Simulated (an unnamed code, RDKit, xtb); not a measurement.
System: sum formula NH$_{4}$Cl, charge 0, multiplicity 1. SMILES: Cl.N

Atoms: N1, H2, H3, H4, Cl5, H6. Bonds: N1-H2, N1-H3, N1-H4, Cl5-H6.

Optimised bond lengths (Å) and angles (degrees) at several levels: UFF with RDKit; GFN2-xTB with xtb; SVWN5/def2-TZVP with the unnamed code; B3LYP-D3(BJ)/def2-TZVP with the unnamed code; PBE0/def2-TZVP with the unnamed code; wB97X-V/def2-TZVP with the unnamed code; MP2/def2-TZVP with the unnamed code.

```json
[
 {"coordinate": "N1-H2", "UFF": "1.044", "GFN2-xTB": "1.012", "SVWN5/def2-TZVP": "[?]", "B3LYP-D3(BJ)/def2-TZVP": "1.014", "PBE0/def2-TZVP": "1.013", "wB97X-V/def2-TZVP": "1.014", "MP2/def2-TZVP": "1.014"},
 {"coordinate": "Cl5-H6", "UFF": "1.376", "GFN2-xTB": "1.349", "SVWN5/def2-TZVP": "[?]", "B3LYP-D3(BJ)/def2-TZVP": "1.342", "PBE0/def2-TZVP": "1.351", "wB97X-V/def2-TZVP": "1.325", "MP2/def2-TZVP": "1.325"},
 {"coordinate": "H2-N1-H3", "UFF": "106.7", "GFN2-xTB": "109.0", "SVWN5/def2-TZVP": "[?]", "B3LYP-D3(BJ)/def2-TZVP": "108.2", "PBE0/def2-TZVP": "108.1", "wB97X-V/def2-TZVP": "107.9", "MP2/def2-TZVP": "107.5"}
]
```

Task: Some entries are withheld; supply them.

Result: 
- N1-H2, SVWN5/def2-TZVP: 1.023
- Cl5-H6, SVWN5/def2-TZVP: 1.416
- H2-N1-H3, SVWN5/def2-TZVP: 109.1
